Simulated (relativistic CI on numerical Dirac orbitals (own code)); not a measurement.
# Inner-shell lines of Md LXXIII

These numbers are calculated, not measured: Dirac-Coulomb-Breit CI, orbitals from a KLI potential per configuration, model QED (radiative potential, 1s self-energy scaled to tabulated hydrogen-like ionisation energies), valence Slater integrals scaled by 0.9 (own radial code, finite nucleus).

Configuration list (outside the closed core 1s2 2s2 3s2 3p6 3d10): 2p6 4s, 2p5 4s2, 2p5 4s 4d, 2p5 4s 5s, 2p5 4p 4d, 2p6 4p, 2p5 4s 4p. Levels of other configurations are missing.

The table holds the strongest lines. The upper levels have an inner-shell vacancy. Auger decay, open to those above the ionisation limit, is not computed, and radiative decays to configurations outside the model are missing too. Absolute energies can be off by a few tenths of a per cent, and at this charge the scaling can make term splittings too narrow, so close lines can change order. LS names give the leading component, which can be well under half, for lower levels too. Brackets number the levels in order of energy.

| E (eV) | Upper | Lower | A (s⁻¹) | gA (s⁻¹) |
| --- | --- | --- | --- | --- |
| 21309.9 | 2p5 4p 4d 2D_5/2 [61] | 2p6 4p 2P°_3/2 [3] | 2.36e+14 | 1.42e+15 |
| 21316.5 | 2p5 4p 4d 2P_3/2 [63] | 2p6 4p 2P°_3/2 [3] | 2.95e+14 | 1.18e+15 |
| 21321.4 | 2p5 4p 4d 2P_1/2 [64] | 2p6 4p 2P°_3/2 [3] | 5.92e+14 | 1.18e+15 |
| 21323.5 | 2p5 4p 4d 2P_1/2 [44] | 2p6 4p 2P°_1/2 [2] | 2.57e+15 | 5.13e+15 |
| 21325.6 | 2p5 4p 4d 2D_5/2 [66] | 2p6 4p 2P°_3/2 [3] | 1.88e+15 | 1.13e+16 |
| 21326.6 | 2p5 4p 4d 2D_3/2 [45] | 2p6 4p 2P°_1/2 [2] | 2.52e+15 | 1.01e+16 |
| 21327.5 | 2p5 4s 4d 2P°_3/2 [29] | 2p6 4s 2S_1/2 [1] | 2.34e+15 | 9.36e+15 |
| 21333.4 | 2p5 4s 4d 2P°_1/2 [30] | 2p6 4s 2S_1/2 [1] | 2.53e+15 | 5.05e+15 |
| 21337.1 | 2p5 4p 4d 2P_3/2 [68] | 2p6 4p 2P°_3/2 [3] | 7.14e+14 | 2.86e+15 |
| 21337.6 | 2p5 4p 4d 2D_5/2 [69] | 2p6 4p 2P°_3/2 [3] | 4.52e+14 | 2.71e+15 |
| 21339.0 | 2p5 4p 4d 2P_3/2 [70] | 2p6 4p 2P°_3/2 [3] | 1.48e+15 | 5.93e+15 |
| 21341.5 | 2p5 4p 4d 2S_1/2 [71] | 2p6 4p 2P°_3/2 [3] | 1.99e+15 | 3.97e+15 |
| 27321.8 | 2p5 4p 4d 2D_3/2 [94] | 2p6 4p 2P°_1/2 [2] | 1.84e+15 | 7.35e+15 |
| 27331.0 | 2p5 4s 4d 4D°_1/2 [87] | 2p6 4s 2S_1/2 [1] | 1.97e+15 | 3.93e+15 |
| 27331.4 | 2p5 4p 4d 4D_3/2 [102] | 2p6 4p 2P°_3/2 [3] | 4.44e+14 | 1.77e+15 |
| 27336.8 | 2p5 4s 4d 2P°_3/2 [88] | 2p6 4s 2S_1/2 [1] | 1.93e+15 | 7.74e+15 |
| 27337.7 | 2p5 4p 4d 4D_3/2 [105] | 2p6 4p 2P°_3/2 [3] | 1.47e+15 | 5.87e+15 |
| 27338.8 | 2p5 4p 4d 2P_1/2 [95] | 2p6 4p 2P°_1/2 [2] | 1.91e+15 | 3.82e+15 |
| 27340.6 | 2p5 4p 4d 4P_1/2 [106] | 2p6 4p 2P°_3/2 [3] | 1.88e+15 | 3.76e+15 |
| 27341.1 | 2p5 4p 4d 2D_5/2 [107] | 2p6 4p 2P°_3/2 [3] | 1.82e+15 | 1.09e+16 |

Time and hardware: the run behind this took 0.45 s of wall time on one thread (processor not recorded).
